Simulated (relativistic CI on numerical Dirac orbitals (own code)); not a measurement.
**One change at a time: Fl⁹⁺**

Base calculation: Dirac-Coulomb-Breit CI, orbitals from a KLI potential per configuration, QED by a radiative potential, unscaled Slater integrals.

Configuration list (outside the closed core [Xe] 4f14 5d10 5f14): 6s²6p⁶6d⁵, 6s²6p⁶6d⁴7s, 6s²6p⁶6d⁴6f, 6s²6p⁶6d⁴7p, 6s²6p⁶6d³7s7p, 6s²6p⁵6d⁶, 6s²6p⁶6d³6f7s, 6s²6p⁶6d⁴8s, 6s6p⁶6d⁶, 6s²6p⁶6d³7s², 6s²6p⁶6d²6f7s², 6s²6p⁶6d²7s²7p, 6s²6p⁶6d²7s²8s, 6p⁶6d⁷, 6p⁵6d⁸. Double excitations out of closed p, d and f shells are left out; levels of such configurations are missing from the list, as are those of other unlisted configurations, and high levels can miss mixing partners.

Variants: (1) one mean potential for all configurations; (2) only the first 3 configurations. Shifts of the energy above 6s²6p⁶6d⁵ ⁴P5/2, in cm⁻¹, for the lowest level and the first level of each name with at least 55 % of one term (blank where a level changes its place among those of its configuration and J or its character, or is not in the variant):

| Level | Base | Δ(1) | Δ(2) |
| --- | --- | --- | --- |
| 6s²6p⁶6d⁵ ⁴P5/2 | 0.0 | 0.0 | 0.0 |
| 6s²6p⁶6d⁵ ²D3/2 | 72388.1 | -132.2 | +620.5 |
| 6s²6p⁶6d⁵ ⁴D1/2 | 85373.7 | -334.9 | +19.4 |
| 6s²6p⁶6d⁵ ²I13/2 | 91551.7 | -340.4 | -521.8 |
| 6s²6p⁶6d⁵ ²G7/2 | 99588.6 | -295.6 | -29.0 |
| 6s²6p⁶6d⁵ ⁴F5/2 | 101508.7 | -280.5 | +527.3 |
| 6s²6p⁶6d⁵ ²G9/2 | 119499.5 | -264.1 | +317.3 |
| 6s²6p⁶6d⁴7s ⁶D3/2 | 133242.4 | -751.8 | -334.4 |
| 6s²6p⁶6d⁵ ²H11/2 | 137954.0 | -492.4 | -51.3 |
| 6s²6p⁶6d⁴7s ⁶D5/2 | 147223.3 | -725.6 | -354.3 |
| 6s²6p⁶6d⁵ ²P1/2 | 161889.8 | -365.9 | +708.2 |
| 6s²6p⁶6d⁴7s ⁴H11/2 | 192951.5 | -710.8 | -481.3 |
| 6s²6p⁶6d⁴7s ⁴H13/2 | 198502.0 | -706.2 | -473.2 |
| 6s²6p⁶6d⁴7s ⁴D1/2 | 208312.3 | -704.7 | -93.7 |

At this charge energies of transitions that change n are usually good to better than 1 %, and those within a shell (Δn = 0) to a few per cent. Terms inside the open d or f shell come out 10 to 20 % too wide with unscaled integrals. Levels and lines within the n = 5 or 6 shells can be off by up to 10 % or somewhat more, and those that change n by about 2 %, since core polarisation is missing.

Ionisation energy from the two ground configurations alone: base 136.312 eV.

LS names give the leading component of a level, which can be under half, so a name can repeat, a term be missing and a line seem to break the LS rules.

Cost: 3 timed runs behind this needed 0.61 to 3.9 s of wall time each, on one thread of Arm Neoverse N1 or Arm Neoverse V2. The hosts were shared, so the times are rough.
